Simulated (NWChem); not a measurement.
```json
[
 {"": "A", "SMILES": "O1CC(C1)=CF", "formula": "C4H5FO", "geometry optimised at": "B3LYP/6-31G* (spherical d)"},
 {"": "B", "SMILES": "[OH][Zn][SH]", "formula": "ZnH2SO", "geometry optimised at": "PBE0/def2-SVP"},
 {"": "C", "SMILES": "O[Si](O)(F)F", "formula": "SiH2O2F2", "geometry optimised at": "PBE0/def2-SVP"},
 {"": "D", "SMILES": "[Al]([F])([CH3])[SH]", "formula": "CH4AlFS", "geometry optimised at": "PBE0/def2-SVP"}
]
```

Question: Rank by dipole moment, lowest first, as NWChem gives it at LRC-wPBEh/6-31G*. Flexible species stand in one conformer each, which need not be the lowest.

Answer: C (0.40 D), A (1.50 D), B (1.93 D), D (2.99 D)
